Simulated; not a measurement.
Results of a calculation; reference values are marked as such.
Tl I, configuration [Hg] 6p1.

Code: a radial shooting solver on a logarithmic mesh with Libxc functionals. Model: scalar-relativistic Kohn-Sham, PBE, spin-polarised, spherical densities, point nucleus; open shells are filled with parallel spins first (spin-orbit coupling, left out, can overturn this in heavy ions).

Energy parts (eV):
part                       energy
total                  -550920.40
kinetic                 620750.48
electron-nucleus      -1374191.51
Hartree                 212815.13
exchange-correlation    -10294.51

Orbitals (lengths in bohr, moments of r in powers of bohr):
orbital  occ.  eigenvalue (eV)       <r^4>
1s up       1        -85638.73   3.751e-07
1s down     1        -85638.72   3.751e-07
2s up       1        -15247.53  0.00005443
2s down     1        -15247.53  0.00005443
2p up       3        -13111.42  0.00004488
2p down     3        -13111.42  0.00004488
3s up       1        -3639.427    0.001958
3s down     1        -3639.424    0.001958
3p up       3        -3024.777    0.002176
3p down     3        -3024.774    0.002176
3d up       5        -2388.795    0.001671
3d down     5        -2388.793    0.001671
4s up       1        -812.2701     0.04312
4s down     1        -812.2659     0.04312
4p up       3        -610.8457     0.05790
4p down     3        -610.8410     0.05790
4d up       5        -374.9730     0.07862
4d down     5        -374.9676     0.07862
4f up       7        -113.9762      0.1373
4f down     7        -113.9697      0.1373
5s up       1        -130.9540       1.074
5s down     1        -130.9453       1.074
5p up       3         -76.0500       1.976
5p down     3         -76.0419       1.972
5d up       5         -15.4798       9.714
5d down     5         -15.3884       9.368
6s up       1          -9.7408       81.27
6s down     1          -9.2500       78.64
6p up       1          -2.6139       556.7
6p down     0          -1.9758       533.9

The highest occupied level is 6p up at -2.614 eV. For comparison, the ionisation energy in NIST's Atomic Spectra Database is 6.108 eV (measured). In exact Kohn-Sham theory the highest level is minus the ionisation energy, but local and semilocal functionals leave it too shallow, through self-interaction and a potential that decays too fast; potentials with the right tail come closer. Spin moment in Bohr magnetons: 1. The density falls to 0.001 e/bohr^3 at r = 4.59 bohr.

Cost: the calculation behind this took 0.33 s on one thread (processor not recorded).
